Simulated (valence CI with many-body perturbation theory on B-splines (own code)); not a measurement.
**Es⁶⁶⁺: E2, M1 decay**

Computed by relativistic CI+MBPT: five valence electrons over a frozen Dirac-Fock core [Ar] 3d10, radial functions for each j: 9 s, 9 p, 8 d, 6 f, 3 g, 1 h, with the one-electron correlation potential Σ1, the two-electron term Σ2, the three-electron term Σ3, Breit, model QED; selected CI, second order for the rest (own B-spline code, finite nucleus).

No measured spectrum was set against this ion. As an estimate, large intervals hold to a few tenths of a per cent, small ones and those within an open d or f shell to about a per cent. Among the levels kept, up to 540 cm⁻¹ of a level comes from second order outside the variational space, and about a tenth of that is noise between levels of different J, which matters for small intervals.

Lines 1 to 15 of 15 in falling wavelength, among levels below 8788.4 × 10³ cm⁻¹, chosen from the decays that carry over 1 % of a level's rate. Wavelengths and rates use the calculated energies. Electric multipoles are in the length gauge, E1 and E2 with the static RPA response of the core. S is in atomic units (e²a₀⁴ for E2 and M2, e²a₀⁶ for E3), for M1 in squared Bohr magnetons. Weak lines are less certain than strong ones. Lines between different terms over intervals too small for the method are left out, as are lines whose strength nearly cancels.

Levels are named by their leading jj configuration (3d3/2^4 stands for four electrons in 3d with j = 3/2), which in mixed levels can hold well under half, so a name can repeat and another be missing. Letters in brackets count levels of one name in rising energy.

| λ vac (Å) | Upper | Lower | Type | A (s⁻¹) | S (a.u.) |
| --- | --- | --- | --- | --- | --- |
| 134.2 | (4s^2 4p1/2 4p3/2 4d5/2) J=9/2 | (4s^2 4p1/2 4p3/2 4d3/2) J=7/2 | M1 | 4.55e+06 | 4.08e+00 |
| 28.09 | (4s^2 4p1/2 4p3/2 4d5/2) J=7/2 [a] | (4s^2 4p1/2^2 4d5/2) J=5/2 | M1 | 4.82e+08 | 3.17e+00 |
| 27.52 | (4s^2 4p1/2 4p3/2 4d5/2) J=9/2 | (4s^2 4p1/2^2 4d5/2) J=5/2 | E2 | 6.32e+07 | 8.91e-03 |
| 27.27 | (4s^2 4p1/2 4p3/2 4d3/2) J=1/2 [a] | (4s^2 4p1/2^2 4d3/2) J=3/2 | M1 | 5.28e+08 | 7.94e-01 |
| 27.25 | (4s^2 4p1/2 4p3/2^2) J=3/2 | (4s^2 4p1/2^2 4p3/2) J=3/2 | M1 | 8.33e+08 | 2.50e+00 |
| 27.25 | (4s^2 4p1/2 4p3/2^2) J=3/2 | (4s^2 4p1/2^2 4p3/2) J=3/2 | E2 | 3.51e+07 | 1.89e-03 |
| 27.17 | (4s^2 4p3/2^3) J=3/2 | (4s^2 4p1/2 4p3/2^2) J=1/2 | M1 | 2.08e+08 | 6.17e-01 |
| 26.79 | (4s^2 4p1/2 4p3/2^2) J=5/2 | (4s^2 4p1/2^2 4p3/2) J=3/2 | M1 | 1.40e+08 | 6.01e-01 |
| 26.79 | (4s^2 4p1/2 4p3/2^2) J=5/2 | (4s^2 4p1/2^2 4p3/2) J=3/2 | E2 | 1.27e+08 | 9.39e-03 |
| 26.56 | (4s^2 4p3/2^3) J=3/2 | (4s^2 4p1/2 4p3/2^2) J=5/2 | M1 | 2.21e+08 | 6.14e-01 |
| 26.56 | (4s^2 4p3/2^3) J=3/2 | (4s^2 4p1/2 4p3/2^2) J=5/2 | E2 | 2.04e+08 | 9.63e-03 |
| 26.19 | (4s^2 4p1/2 4p3/2^2) J=1/2 | (4s^2 4p1/2^2 4p3/2) J=3/2 | M1 | 4.49e+08 | 5.98e-01 |
| 26.19 | (4s^2 4p1/2 4p3/2^2) J=1/2 | (4s^2 4p1/2^2 4p3/2) J=3/2 | E2 | 1.01e+08 | 2.23e-03 |
| 26.12 | (4s^2 4p3/2^3) J=3/2 | (4s^2 4p1/2 4p3/2^2) J=3/2 | M1 | 8.95e+08 | 2.37e+00 |
| 14.11 | (4s 4p1/2^2 4p3/2 4d3/2) J=7/2 | (4s^2 4p1/2^2 4p3/2) J=3/2 | E2 | 1.62e+09 | 6.49e-03 |

The calculation behind this took 3.9 min on one thread of Intel Xeon Platinum 8488C (Sapphire Rapids). The host was shared with other jobs, which can slow a run.
